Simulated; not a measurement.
Basis-set series for C5H7BCl2O2 (`CC1=CC(C)=[O+][B-](Cl)(Cl)O1`). Charge 0, multiplicity 1. All single points use the PBE0-D4/def2-TZVP geometry.

| functional | basis | functions | energy (Eh) | HOMO (eV) | LUMO (eV) |
| --- | --- | --- | --- | --- | --- |
| PBE0-D4 | def2-SVP | 183 | -1289.34400 | -7.43 | -2.52 |
| PBE0-D4 | def2-QZVPP | 806 | -1290.10957 | -7.72 | -2.60 |
| ωB97M-V | def2-SVP | 183 | -1289.87114 | -9.63 | -0.38 |
| ωB97M-V | def2-QZVPP | 806 | -1290.64450 | -9.98 | -0.51 |

Q: Give the rows for def2-TZVPP. (Best estimate.)

A: the program gave:
```
functional       basis  functions  energy (Eh)  HOMO (eV)  LUMO (eV)
   PBE0-D4  def2-TZVPP        430  -1290.06335      -7.68      -2.57
   ωB97M-V  def2-TZVPP        430  -1290.60080      -9.93      -0.47
```

Wall time of a run on this molecule: PBE0-D4/def2-TZVP relaxation, 31 s. It ran on one NVIDIA H100 GPU, with 5 threads of AMD EPYC 7R13. Shared host and GPU; development build.
